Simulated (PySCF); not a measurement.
## Computed vibrations of Hg(NC)2

Hg(NC)2 (singlet). PySCF 2.14.0, RKS BP86, Hg def2-SVP with ECP60, N def2-SVP, C def2-SVP; non-relativistic Hamiltonian with scalar-relativistic core potentials where named; density fitting; no spin-orbit coupling. Central differences of gradients.

```xyz
5

Hg    0.0000    0.0000    0.0000
N     0.0000    0.0000    1.9743
C     0.0000    0.0000    3.1679
N     0.0000    0.0000   -1.9743
C     0.0000    0.0000   -3.1679
```

Run from Python with OMP_NUM_THREADS=2. Where DIIS fails, smearing, a level shift and second-order steps follow.
It took 22 s on 2 threads of Arm Neoverse V1 (shared host).

(1) What are the harmonic wavenumbers and infrared intensities?

(2) Is this a minimum?

## Answers

(1) Modes are labelled in D∞h; negative numbers are unstable modes, those under 60 cm⁻¹ near the noise; a finer grid moves soft modes by up to 10 cm⁻¹.
| cm⁻¹ | km/mol | symmetry |
| --- | --- | --- |
| 70 | 9.8 | πu |
| 70 | 9.8 | πu |
| 165 | 0.0 | πg |
| 165 | 0.0 | πg |
| 274 | 3.7 | πu |
| 274 | 3.7 | πu |
| 431 | 0.0 | σg+ |
| 497 | 62.6 | σu+ |
| 2093 | 587.9 | σu+ |
| 2102 | 0.0 | σg+ |

(2) Yes. Ideal gas at 298.15 K and 1 bar: S = 325.1 J/(mol K), Cp = 87.0 J/(mol K), H − H(0 K) = 19.8 kJ/mol (rigid rotor, harmonic modes, spin degeneracy alone).
